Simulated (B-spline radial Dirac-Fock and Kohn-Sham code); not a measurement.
These are calculated numbers from a radial atomic solver; the model is one-electron (LDA, Dirac) transition rates at Dirac-Fock energies. Free neutral atoms.

Q: Order these holes by fluorescence yield, smallest first.
A. Kr M5 (3d5/2)
B. Ga K (1s)
C. Cu L3 (2p3/2)
D. Xe L3 (2p3/2)
E. Ac M4 (3d3/2)

A: A (7.82e-05), C (0.00935), E (0.0420), D (0.0929), B (0.513).
